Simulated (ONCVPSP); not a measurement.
**Building the ONCV potential for Cr (Z = 24) (PBE, scalar-relativistic).**

Input for ONCVPSP 4.0.1:

```
# ATOM AND REFERENCE CONFIGURATION
# atsym  z   nc   nv     iexc    psfile
  Cr 24.00    3    4        4      upf
#
#   n    l    f
    1    0    2.00
    2    0    2.00
    2    1    6.00
    3    0    2.00
    3    1    6.00
    3    2    5.00
    4    0    1.00
#
# PSEUDOPOTENTIAL AND OPTIMIZATION
# lmax
    3
#
#   l,   rc,      ep,       ncon, nbas, qcut
    0    1.35    0.00    4    9    9.20
    1    1.35    0.00    4    9    9.10
    2    2.00    0.00    3    8    6.30
    3    1.70    0.11    3    7    7.10
#
# LOCAL POTENTIAL
# lloc, lpopt,  rc(5),   dvloc0
    4    1    1.30    6.00
#
# VANDERBILT-KLEINMAN-BYLANDER PROJECTORs
# l, nproj, debl
    0    2    1.70
    1    2    3.30
    2    2    3.50
    3    2    1.10
#
# MODEL CORE CHARGE
# icmod, fcfact, rcfact
    0    0.00    0.00
#
# LOG DERIVATIVE ANALYSIS
# epsh1, epsh2, depsh
   -4.00    5.00    0.02
#
# OUTPUT GRID
# rlmax, drl
    6.00    0.01
#
# TEST CONFIGURATIONS
# ncnf
    4
# nvcnf
#   n    l    f
    4
    3    0    2.00
    3    1    6.00
    3    2    5.00
    4    0    0.00
#
    4
    3    0    2.00
    3    1    6.00
    3    2    4.00
    4    0    0.00
#
    4
    3    0    2.00
    3    1    6.00
    3    2    3.00
    4    0    0.00
#
    5
    3    0    2.00
    3    1    6.00
    3    2    5.00
    4    0    0.00
    4    1    1.00
#
```

Command:

```bash
oncvpsp.x < Cr.dat > Cr.out
```

Output (shortened: citation, most of the input echo, consistency checks and plot data are left out):

```
ONCVPSP  (Optimized Norm-Conservinng Vanderbilt PSeudopotential)
scalar-relativistic version 4.0.1

#   n    l    f        energy (Ha)
    1    0    2.00    -2.1612152E+02
    2    0    2.00    -2.4517176E+01
    2    1    6.00    -2.0605301E+01
    3    0    2.00    -2.7191384E+00
    3    1    6.00    -1.6700090E+00
    3    2    5.00    -1.0706025E-01
    4    0    1.00    -1.4726729E-01

Reference configufation results
  iterations    45
  all-electron total energy (Ha)   -1.05052795D+03

Begin loop to  construct optimized pseudo wave functions
and semi-local pseudopoentials for all angular momenta

Calculating optimized projector #   1

 for l=   0

    Fraction of norm inside rc  0.901790
    Optimizing pswf for qcut=   9.19 a_B^-1,  ecut=  42.26 Ha
    Residual kinetic energy error=  1.97D-06 Ha

    Energy error per electron        Cutoff
         Ha          eV             Ha
         0.01000     0.27211       21.70
         0.00100     0.02721       29.09
         0.00010     0.00272       34.66
         0.00001     0.00027       38.90

Calculating optimized projector #   2

 for l=   0

    Fraction of norm inside rc  0.028971
    Optimizing pswf for qcut=   9.19 a_B^-1,  ecut=  42.26 Ha
    Residual kinetic energy error=  6.84D-07 Ha

    Energy error per electron        Cutoff
         Ha          eV             Ha
         0.01000     0.27211        6.71
         0.00100     0.02721       23.39
         0.00010     0.00272       31.09
         0.00001     0.00027       36.72

   Wellstate for l =  1  n =  5
     eigenvalue =   1.6300
     asymptotic potential =   2.1300
     half-point radius =  3.4757

Calculating optimized projector #   1

 for l=   1

    Fraction of norm inside rc  0.848318
    Optimizing pswf for qcut=   9.10 a_B^-1,  ecut=  41.41 Ha
    Residual kinetic energy error=  3.18D-07 Ha

    Energy error per electron        Cutoff
         Ha          eV             Ha
         0.01000     0.27211       20.54
         0.00100     0.02721       26.61
         0.00010     0.00272       32.15
         0.00001     0.00027       36.23

Calculating optimized projector #   2

 for l=   1

    Fraction of norm inside rc  0.059596
    Optimizing pswf for qcut=   9.10 a_B^-1,  ecut=  41.41 Ha
    Residual kinetic energy error=  3.22D-07 Ha

    Energy error per electron        Cutoff
         Ha          eV             Ha
         0.01000     0.27211       17.25
         0.00100     0.02721       23.73
         0.00010     0.00272       29.22
         0.00001     0.00027       33.87

   Wellstate for l =  2  n =  6
     eigenvalue =   3.3929
     asymptotic potential =   3.8929
     half-point radius =  3.8488

Calculating optimized projector #   1

 for l=   2

    Fraction of norm inside rc  0.773211
    Optimizing pswf for qcut=   6.29 a_B^-1,  ecut=  19.81 Ha
    Residual kinetic energy error=  2.20D-04 Ha

    Energy error per electron        Cutoff
         Ha          eV             Ha
         0.01000     0.27211       15.24
         0.00100     0.02721       17.92
         0.00010     0.00272       33.49
         0.00001     0.00027      103.17

Calculating optimized projector #   2

 for l=   2

    Fraction of norm inside rc  0.175530
    Optimizing pswf for qcut=   6.29 a_B^-1,  ecut=  19.81 Ha
    Residual kinetic energy error=  7.80D-03 Ha

    Energy error per electron        Cutoff
         Ha          eV             Ha
         0.01000     0.27211       19.57
         0.00100     0.02721       68.11
         0.00010     0.00272      112.37

   Wellstate for l =  3  n =  4
     eigenvalue =   0.1100
     asymptotic potential =   0.6100
     half-point radius = 22.7995

   Wellstate for l =  3  n =  5
     eigenvalue =   1.2100
     asymptotic potential =   1.7100
     half-point radius =  5.5916

Calculating optimized projector #   1

 for l=   3

    Fraction of norm inside rc  0.000020
    Optimizing pswf for qcut=   7.10 a_B^-1,  ecut=  25.23 Ha
    Residual kinetic energy error=  5.41D-10 Ha

    Energy error per electron        Cutoff
         Ha          eV             Ha
         0.01000     0.27211        0.23
         0.00100     0.02721        0.43
         0.00010     0.00272        0.98
         0.00001     0.00027        2.76

Calculating optimized projector #   2

 for l=   3

    Fraction of norm inside rc  0.035714
    Optimizing pswf for qcut=   7.10 a_B^-1,  ecut=  25.23 Ha
    Residual kinetic energy error=  4.05D-06 Ha

    Energy error per electron        Cutoff
         Ha          eV             Ha
         0.01000     0.27211        5.78
         0.00100     0.02721       12.67
         0.00010     0.00272       18.76
         0.00001     0.00027       23.56

Construct Vanderbilt / Kleinmman-Bylander projectors

B matrix Hermiticity error, ll=   0
   1   2    1.8518E-04

  Orthonormal projector coefficients  8.2807E+00 -2.1578E+00

B matrix Hermiticity error, ll=   1
   1   2   -3.1359E-04

  Orthonormal projector coefficients -5.4751E+00 -1.1732E+00

B matrix Hermiticity error, ll=   2
   1   2    1.3408E-04

  Orthonormal projector coefficients -5.3812E+00 -1.8877E+00

B matrix Hermiticity error, ll=   3
   1   2    8.9101E-08

  Orthonormal projector coefficients -2.9153E+00 -4.4209E-01

Pseudoatom total energy  -83.748615

Diagnostic tests using Vanderbilt-Kleinman-Bylander pseudopotentials
  1 or more projectors used as specified by nproj input data

   l    rcore       rmatch      e in        delta e   norm test  slope test

   0   1.3577413   1.3989653  -2.7191384   0.0000025   1.0001405   1.0001399
   0   1.3577413   1.3989653  -0.1472673   0.0000036   1.0000472   1.0000399

   1   1.3577413   1.3989653  -1.6700090  -0.0000099   1.0001389   1.0001512
   1   1.3577413   1.3989653   1.6299910   0.0000411   1.0002338   1.0002338

   2   2.0030223   2.0638384  -0.1070602  -0.0001032   0.9998518   0.9994828
   2   2.0030223   2.0638384   3.3929397  -0.0005555   0.9998461   0.9998461

   3   1.7042775   1.7560230   0.1100000  -0.0000343   1.0000262   1.0000262
   3   1.7042775   1.7560230   1.2100000  -0.0000004   1.0000490   1.0000490

 Testing for bound ghosts
   n   l    E NL Schr. Eq   E Basis Diag.   E Cutoff

   1   0       -2.719136       -2.719128    189.80
   2   0       -0.147264        0.041079    189.80

   2   1       -1.670019       -1.669923    214.70

   3   2       -0.107163       -0.104827     85.88

 Testing for highly-localized positive-energy ghosts
       l    <radius>/rc     E Basis Diag.   E Cutoff

Test configuration 0

   n   l     f        eae           eps        diff
   1   0  2.0000 -216.12151506
   2   0  2.0000  -24.51717551
   2   1  6.0000  -20.60530078
   3   0  2.0000   -2.71913842   -2.71913594    2.48D-06
   3   1  6.0000   -1.67000899   -1.67001886   -9.87D-06
   3   2  5.0000   -0.10706025   -0.10716345   -1.03D-04
   4   0  1.0000   -0.14726729   -0.14726365    3.64D-06

    Total energies and differences
      AE_ref= -1.05052795D+03  AE_tst= -1.05052795D+03  dif=  0.00D+00
      PS_ref= -8.37486151D+01  PS_tst= -8.37486151D+01  dif=  1.88D-12
      PSP excitation error= -1.88D-12

Test configuration 1

psatom: WARNING lschvkbb convergence error n,l,iter=   1   0   3
ea(ii),et,emin,emax -2.719136E+00 -2.991050E+00 -2.991050E+00 -2.991050E+00
run_config: WARNING for fully non-local PS atom, stg. 1
 WARNING no output for configuration 2

Test configuration 2

psatom: WARNING lschvkbb convergence error n,l,iter=   2   1   3
ea(ii),et,emin,emax -1.670019E+00 -1.680311E+00 -1.680311E+00 -1.680311E+00
run_config: WARNING for fully non-local PS atom, stg. 1
 WARNING no output for configuration 3

Test configuration 3

psatom: WARNING lschvkbb convergence error n,l,iter=   3   2   3
ea(ii),et,emin,emax -1.071634E-01 -1.178798E-01 -1.178798E-01 -1.178798E-01
run_config: WARNING for fully non-local PS atom, stg. 1
 WARNING no output for configuration 4

Test configuration 4

psatom: WARNING lschvkbb convergence error n,l,iter=   1   0   3
ea(ii),et,emin,emax -2.719136E+00 -2.991050E+00 -2.991050E+00 -2.991050E+00
run_config: WARNING for fully non-local PS atom, stg. 1
 WARNING no output for configuration 5
```

The run took about 3 s on one core of a shared server CPU.
